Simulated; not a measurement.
Results of a calculation; reference values are marked as such.
The nuclear charge of the neptunium ion Np2+ is varied continuously with 91 electrons held in [Rn] 5f5. Code: a radial shooting solver on a logarithmic mesh with Libxc functionals. Model: scalar-relativistic Kohn-Sham, PBE, spin-polarised, spherical densities, point nucleus; open shells are filled with parallel spins first (spin-orbit coupling, left out, can overturn this in heavy ions). By the Hellmann-Feynman theorem dE/dZ = E(electron-nucleus)/Z, the electronic potential at the nucleus. The scalar-relativistic energy here is not variational (the density holds large components alone), so the two differ by a part that grows with Z.

[
 {"Z": "92", "E (hartree)": "-27978.8229", "E(electron-nucleus)/Z (hartree)": "-770.393", "HOMO": "5f", "e(HOMO) (eV)": "-4.284", "<r> HOMO (bohr)": "1.763"},
 {"Z": "92.5", "E (hartree)": "-28370.9715", "E(electron-nucleus)/Z (hartree)": "-777.552", "HOMO": "5f", "e(HOMO) (eV)": "-9.217", "<r> HOMO (bohr)": "1.560"},
 {"Z": "93", "E (hartree)": "-28766.8259", "E(electron-nucleus)/Z (hartree)": "-784.731", "HOMO": "5f", "e(HOMO) (eV)": "-15.250", "<r> HOMO (bohr)": "1.437"},
 {"Z": "93.5", "E (hartree)": "-29166.4030", "E(electron-nucleus)/Z (hartree)": "-791.943", "HOMO": "5f", "e(HOMO) (eV)": "-22.057", "<r> HOMO (bohr)": "1.350"},
 {"Z": "94", "E (hartree)": "-29569.7246", "E(electron-nucleus)/Z (hartree)": "-799.196", "HOMO": "5f", "e(HOMO) (eV)": "-29.493", "<r> HOMO (bohr)": "1.281"}
]

The central difference of E at Z = 93 is -795.432 hartree, to compare with the third column; the second derivative is -14.9 hartree.

Timing: 5 timed runs behind this needed 0.35 to 0.38 s of wall time each (median 0.36 s), on one thread (processor not recorded).
